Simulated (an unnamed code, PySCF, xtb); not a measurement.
Reaction R1 → P1, each structure at its B3LYP-D3(BJ)/def2-TZVP stationary point, reached from a drawn start; harmonic modes at that level show minima.
R1, FGeH7OSi (SMILES F.[SiH3][O][GeH3]) (charge 0, multiplicity 1):
```xyz
11

Si     1.62568    -0.10177    -0.16006
O      0.02598     0.04866     0.24376
Ge    -1.46900    -0.09659    -0.77058
H      1.98252     0.90209    -1.19003
H      2.41145     0.11710     1.06939
H      1.88285    -1.45496    -0.70654
H     -1.47183    -1.51457    -1.35967
H     -2.61887     0.15161     0.20424
H     -1.36744     0.97098    -1.86952
F     -0.64692     0.58561     2.70891
H     -0.35443     0.39184     1.82999
```
P1, FGeH7OSi (SMILES F[SiH3].[OH][GeH3]) (charge 0, multiplicity 1):
| atom | x (Å) | y (Å) | z (Å) |
|---|---|---|---|
| Si | -1.5582 | 0.8500 | 1.1688 |
| F | -0.7660 | 1.9564 | 0.2946 |
| H | -2.8692 | 1.4498 | 1.4996 |
| H | -1.7520 | -0.3575 | 0.3454 |
| H | -0.7955 | 0.5698 | 2.3967 |
| O | 1.2614 | -0.0327 | 0.2276 |
| Ge | 1.3190 | -1.1105 | -1.2089 |
| H | 1.1571 | 0.8960 | -0.0084 |
| H | 1.3924 | -2.5196 | -0.6118 |
| H | 0.0438 | -0.9176 | -2.0522 |
| H | 2.5671 | -0.7843 | -2.0513 |

```csv
level,reaction energy (kcal/mol),"minus MP2/CBS(def2-TZVPPD, def2-QZVPPD) + ΔCCSD(T)/def2-TZVPPD"
GFN2-xTB,-12.36,-10.82
SVWN5/def2-TZVPPD,0.81,2.35
BLYP-D3(BJ)/def2-TZVPPD,-1.51,0.03
B3LYP/def2-TZVPPD,-2.19,-0.66
B3LYP-D3(BJ)/def2-TZVPPD,-1.34,0.19
B3LYP-D4/def2-TZVPPD,-1.51,0.02
BHLYP/def2-TZVPPD,-2.29,-0.76
BHLYP-D4/def2-TZVPPD,-1.56,-0.03
CAM-B3LYP/def2-TZVPPD,-1.86,-0.33
wB97X-V/def2-TZVPPD,-2.02,-0.49
B2PLYP/def2-TZVPPD,-1.78,-0.24
MP2/def2-TZVPPD,-0.71,0.82
MP2/def2-QZVPPD,-0.88,0.66
"MP2/CBS(def2-TZVPPD, def2-QZVPPD)",-0.95,0.59
SCS-MP2/def2-SVPD,0.05,1.58
SCS-MP2/def2-TZVPPD,-1.69,-0.16
SCS-MP2/def2-QZVPPD,-1.81,-0.28
CCSD/def2-SVPD,0.02,1.55
CCSD(T)/def2-TZVPPD,-1.30,0.23
"MP2/CBS(def2-TZVPPD, def2-QZVPPD) + ΔCCSD(T)/def2-TZVPPD",-1.53,0.00
```

 The comparison column counts from a level with limits of its own.

P less R. No zero-point or thermal terms; no spin–orbit coupling. One arrangement of each flexible species, with no search for the lowest. No counterpoise correction.

Frozen-core correlation throughout. In cc and def2 sets filled d and f shells under p-block atoms count as core. CBS(a, b) extrapolates the correlation energy as X⁻³ and adds the Hartree–Fock energy of set b.

The values were computed with the unnamed code (Gaussian orbitals); PySCF for the D3/D4 terms; xtb for the GFN methods. All values are computed, each at the level named.

The unnamed code is an electronic-structure program.
